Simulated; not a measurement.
Mulliken charges of `C[O][Ga]([F])[GaH2]` from PBE/def2-TZVPP (PBE0-D4/def2-TZVP geometry).

```tsv
atom	x (Å)	y (Å)	z (Å)	charge (e)
C1	1.206	-1.216	0.869	-0.104
O2	0.322	-1.537	-0.169	-0.301
Ga3	-0.769	-0.352	-0.928	0.481
F4	-1.712	-1.143	-2.186	-0.338
Ga5	-1.076	2.044	-0.456	0.076
H6	2.238	-1.420	0.561	0.097
H7	1.159	-0.160	1.180	0.050
H8	0.988	-1.827	1.751	0.097
H9	-2.140	2.503	0.600	-0.029
H10	-0.216	3.108	-1.222	-0.029
```

By hand: the dipole of these point charges (1 e Å = 4.8032 D).

Σ q r = (0.344, 0.476, 0.520) e Å, of length 0.784 e Å = 3.77 D.

How does the dipole of the full density compare? (Best estimate.)

The calculation gave: (0.210, 0.552, 0.405) e Å, 3.44 D; the point charges give 1.10 times that, at 14° from its direction.

Point charges leave out the atoms' own dipoles, such as those of lone pairs, and Mulliken's split depends on the basis, so the close match here is no proof of good charges.

Wall times of runs on this molecule (10 atoms): PBE0-D4/def2-TZVPP single point, 7.5 s on 2 threads; PBE0-D4/def2-TZVP vibrational analysis, 83 s on one NVIDIA H100 GPU, with 2 threads. The processor was AMD EPYC 7R13. The hosts and some GPUs were shared with other jobs. The program was a development build.
